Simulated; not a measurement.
`C[O][SnH]([Cl])[O]C` + `CCC(N)=O` → `CC(C)C(N)=O` + `C[O][SnH]([OH])[Cl]`  (formal exchange of groups at a C–O bond)

Calculated with an electronic-structure code (gas phase, PBE0-D4/def2-TZVP geometries, no zero-point term in ΔE). CCSD(T)/CBS adds triple-zeta CCSD(T) − MP2 to the extrapolated MP2 energy (def2 sets, frozen cores). Functionals use def2-TZVPP. B3LYP here is the variant with VWN-RPA as its local correlation; programs differ in this. def2 core potentials past Kr. For Sn outer-core shells are correlated without core-valence functions, which leaves a few kJ/mol of doubt a bond. One conformer a species, not always the lowest.

| level | ΔE (kJ/mol) |
| --- | --- |
| PBE-D4 | -57.4 |
| B3LYP-D4 | -53.5 |
| ωB97M-V | -60.6 |
| PBE0 | -58.6 |
| MP2/def2-TZVPP | -68.4 |
| CCSD/def2-TZVPP | -60.9 |
| CCSD(T)/def2-TZVPP | -62.2 |
| MP2/def2-QZVPP | -68.4 |

(1) What does CCSD(T)/CBS give? (An estimate is asked.)

Largest T1 diagnostic among the species: 0.013.

## Answers

(1) Computed: -62.5 kJ/mol. The listed levels differ from it by 5.1, 9.0, 1.9, 3.9, -5.9, 1.6, 0.3, -5.9 kJ/mol.

In def2-TZVPP, CCSD(T) changes the Hartree–Fock value by −13.1 kJ/mol (the triples alone add −1.3 kJ/mol) and MP2 changes it by −19.3 kJ/mol.

CCSD(T)/CBS has its own doubt, a few kJ/mol and more with outer-core shells, so smaller differences from it don't rank the levels.

Wall times of runs on species here (10 to 15 atoms): PBE-D4/def2-TZVPP single point (4 runs), 2.2 to 5.5 s each on 2 to 4 threads, plus one NVIDIA H100 GPU for 2 of the runs; PBE0-D4/def2-TZVP vibrational analysis (2 runs), 82 s to 2.3 min each on 2 to 4 threads, plus one NVIDIA H100 GPU for one of the runs. They ran on AMD EPYC 7R13 or Arm Neoverse V1. The hosts and some GPUs were shared, so the times are rough. The program was a development build.
